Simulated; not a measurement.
Reactions of C2H9BO2Si (`COB(C)O[SiH3]`).

Isolated molecules relaxed with PBE0-D4/def2-TZVP; ΔE leaves out vibrations. CCSD(T)/CBS adds triple-zeta CCSD(T) − MP2 to the extrapolated MP2 energy (def2 sets, frozen cores). This one scheme is used for every species. Elements past krypton have def2 core potentials. For Br, Ga, In, Y outer-core shells are correlated without core-valence functions, which leaves a few kJ/mol of doubt a bond. Scalar relativity is left out up to krypton. One conformer a species, not always the lowest.

| reaction | CCSD/CBS(def2) (kJ/mol) | HF/CBS(def2) (kJ/mol) | CCSD(T)/CBS(def2) (kJ/mol) |
| --- | --- | --- | --- |
| `COB(C)O[SiH3]` + `[NH2][InH][Br]` → `CB(N)O[SiH3]` + `C[O][InH][Br]` | 11 | 15 | 10 |
| `COB(C)O[SiH3]` + `CC=O` → `CB(C)O[SiH3]` + `COC=O` | 81 | 86 | 79 |
| `COB(C)O[SiH3]` + `[Br][GaH][Br]` → `COB(C)Br` + `[SiH3][O][GaH][Br]` | 94 | 112 | 90 |
| `COB(C)O[SiH3]` + `[CH3][Y]([F])[Cl]` → `CB(Cl)O[SiH3]` + `C[O][Y]([CH3])[F]` | 98 | 117 | 94 |

Largest T1 diagnostic: 0.015, for `COC=O`.

Wall times of runs on species here: PBE0-D4/def2-TZVP vibrational analysis (12 runs), 21 s to 5.7 min each. They ran on 2 to 4 threads of AMD EPYC 7R13 or Arm Neoverse V1 (where recorded). Some shared hosts; development build.
